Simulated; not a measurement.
C2H4F2OSi, SMILES `F[SiH2]C1(F)CO1`, 10 atoms. Charge 0, multiplicity 1. All runs use 4 threads of an Intel Xeon Platinum 8559C on a shared host. Correlated methods freeze the cores.

Q: How many basis functions does each run have, and how long does it take? RHF-CCSD(T)/def2-TZVPP energy; RKS HSE06 (plane-wave form)-D4/def2-TZVPP energy; RKS PBE0-D4/def2-QZVPP energy; RKS PBE0-D4/def2-TZVP frequencies; RHF-CCSD(T)/def2-SVP energy; RHF-MP2/def2-QZVPP energy; RKS ωB97M-V/def2-SVP energy; RKS revPBE-D4/def2-TZVPP energy; RKS BHLYP-D4/def2-TZVPP energy; direct RPA on PBE orbitals/def2-TZVPP energy; RKS B97M-V/def2-TZVPP energy; RKS PBE0-D4/def2-SVP energy. (Estimate.)

A: Computed: Other jobs shared the machine, so times are rough.

```tsv
level	job	functions	wall time	peak host memory (GiB)
RKS PBE0-D4/def2-SVP	energy	108	0.8 s	0.54
RKS revPBE-D4/def2-TZVPP	energy	253	1.4 s	0.34
RKS ωB97M-V/def2-SVP	energy	108	2.2 s	0.54
RKS BHLYP-D4/def2-TZVPP	energy	253	2.2 s	0.67
RKS HSE06 (plane-wave form)-D4/def2-TZVPP	energy	253	2.6 s	0.68
direct RPA on PBE orbitals/def2-TZVPP	energy	253	3.1 s	0.64
RKS B97M-V/def2-TZVPP	energy	253	3.9 s	0.42
RHF-CCSD(T)/def2-SVP	energy	108	4.4 s	0.56
RKS PBE0-D4/def2-QZVPP	energy	475	5.5 s	1.7
RHF-MP2/def2-QZVPP	energy	475	15 s	3
RHF-CCSD(T)/def2-TZVPP	energy	253	96 s	6
RKS PBE0-D4/def2-TZVP	frequencies	216	100 s	0.6
```
